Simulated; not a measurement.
The francium ion Fr27+, configuration [Xe] 4f4 6s2 (not the ground configuration). Calculated with a radial shooting solver on a logarithmic mesh with Libxc functionals: Dirac Kohn-Sham, PBE, spin-unpolarised, spherical densities, point nucleus; open shells fill j = l - 1/2 first.

Normalised radial functions P(r) = r R(r) (large component), r in bohr:

```
   r/bohr * 4d5/2, o 4f7/2 (the largest magnitude, 1.87, reaches the edge; | marks zero, & curves that meet)
0.0005785                             &
0.0006627                             &
0.0007593                             &
0.0008699                             &
0.0009966                             &
 0.001151                             &
 0.001319                             &
 0.001511                             &
 0.001731                             &
 0.001983                             &
 0.002272                             &
 0.002603                             &
 0.002982                             &
 0.003417                             &
 0.003946                             &
 0.004521                             &
 0.005179                             &
 0.005934                             &
 0.006798                             &
 0.007788                             &
 0.008923                             &
  0.01022                             &
  0.01171                             &
  0.01353                             o*
   0.0155                             o*
  0.01775                             o*
  0.02034                             o *
   0.0233                             o *
   0.0267                             o  *
  0.03059                             o   *
  0.03505                             o    *
  0.04015                             |o    *
  0.04637                             |o      *
  0.05312                             |o        *
  0.06086                             | o         *
  0.06973                             |  o          *
  0.07989                             |   o           *
  0.09153                             |    o           *
   0.1049                             |      o        *
   0.1201                             |         o    *
   0.1376                             |          * o
    0.159                             |    *          o
   0.1821                           * |                  o
   0.2086                    *        |                     o
    0.239            *                |                        o
   0.2739      *                      |                         o
   0.3138   *                         |                         o
   0.3595  *                          |                       o
   0.4118    *                        |                    o
   0.4718         *                   |                 o
   0.5449              *              |            o
   0.6243                   *         |        o
   0.7153                       *     |     o
   0.8195                          *  |  o
   0.9388                            *|o
    1.076                             *o
    1.232                             &
    1.412                             &
    1.617                             &
    1.868                             &
     2.14                             &
    2.452                             &
    2.809                             &
    3.218                             &
```

4d5/2: eigenvalue -1430.0 eV, 1 radial node at r = 0.177 bohr, <r> = 0.366 bohr, 90 % of the charge inside 0.538 bohr. 4f7/2 (empty): eigenvalue -1140.5 eV, 0 radial nodes, <r> = 0.347 bohr, 90 % of the charge inside 0.524 bohr.

The calculation behind this took 0.16 s (wall time) on one thread (processor not recorded).
